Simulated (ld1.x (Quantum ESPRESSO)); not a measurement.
## Hg: ultrasoft pseudisation with PBE, scalar-relativistic reference atom.

Hg (Z = 80), ultrasoft, made with ld1.x (Quantum ESPRESSO) 7.5 (PBE, scalar-relativistic). Core [Kr] 4d10 4f14, reference 5s2 5p6 5d10 6s2 6p0. Waves: 5s (bound): rcut 1.15, rcutus 1.20 bohr; 6s (bound): rcut 1.15, rcutus 1.20 bohr; 5p (bound): rcut 1.40, rcutus 1.65 bohr; 6p (bound, empty): rcut 1.40, rcutus 1.65 bohr; 5d (bound): rcut 1.25, rcutus 1.45 bohr; 5d channel at 1.15 Ry: rcut 1.25, rcutus 1.45 bohr. Local part: all-electron potential smoothed inside 1.30 bohr (lloc = -1). Core correction: Bessel-smoothed model core, default radius (core density twice the valence density). Augmentation charge: PSQ, inside the norm-conserving radii.

All-electron outer shells of the reference configuration (PBE, scalar-relativistic, ld1.x):

```csv
shell,level (eV),outermost node (bohr),outermost maximum (bohr)
4d,-348.74,0.20,0.40
5s,-118.18,0.47,0.82
4f,-95.89,–,0.37
5p,-66.52,0.51,0.93
5d,-9.86,0.55,1.17
6s,-6.82,1.08,2.21
6p,-1.05,1.28,3.34
```

Question: Does the generator finish with these settings?

Answer: Yes, a potential is produced and its reference levels are reproduced.

Question: Is the overlap operator S = 1 + Σ q|β⟩⟨β| positive definite (Bessel basis up to 400 Ry)?

Answer: No: its lowest eigenvalue is -0.040, in the p channel, so the generalised eigenproblem breaks down once the basis is large enough.

Question: Tests: 5s2 5p6 5d10 6s1 6p0; 5s2 5p6 5d10 6s0 6p0; 5s2 5p6 5d9 6s0 6p0; 5s2 5p6 5d9 6s2 6p0; 5s2 5p5 5d10 6s2 6p0; 5s2 5p6 5d10 6s1.5 6p0; 5s2 5p6 5d8 6s0 6p0. Which has the largest error in its energy relative to the reference configuration, and how large is it?

Answer: 5s2 5p5 5d10 6s2 6p0, with -220 meV (all-electron minus pseudo) on +73.27 eV.

The ghost test of this file was not conclusive. Its overlap operator is not positive definite in a basis up to 400 Ry (lowest eigenvalue p -0.04), so the file is unfit for use: the generalised eigenproblem breaks down once the basis is large enough, and its test numbers describe a broken file.

Run time: the run behind this took 5.5 s (wall time) on one thread (processor not recorded).
